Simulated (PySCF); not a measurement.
Cl2FGaH2O, neutral, multiplicity 1. Atoms are numbered in the order given.

```xyz
7

Ga     0.1926    -0.0373    -0.0665
F      1.6729    -0.9946    -0.2182
Cl    -0.1661     0.8505     1.8738
Cl    -0.5994     0.8511    -1.8489
O     -0.8389    -1.8152     0.2727
H     -1.1768    -1.8168     1.1847
H     -0.1270    -2.4798     0.2370
```
Charge 0, spin multiplicity 1.

Geometry optimised at B3LYP-D3(BJ)/def2-SVP. The structure was generated by enumeration; whether it is a known compound was not checked.

The numbers are results of HF/def2-TZVP (PySCF), not measurements.

ESP charges are fitted to the potential on shells at 1.4 to 2.0 van der Waals radii. Atomic charges (e):

| atom | Mulliken | ESP fit |
|---|---|---|
| Ga1 | 1.07 | 0.85 |
| F2 | -0.52 | -0.46 |
| Cl3 | -0.39 | -0.33 |
| Cl4 | -0.36 | -0.28 |
| O5 | -0.61 | -0.65 |
| H6 | 0.40 | 0.42 |
| H7 | 0.41 | 0.45 |
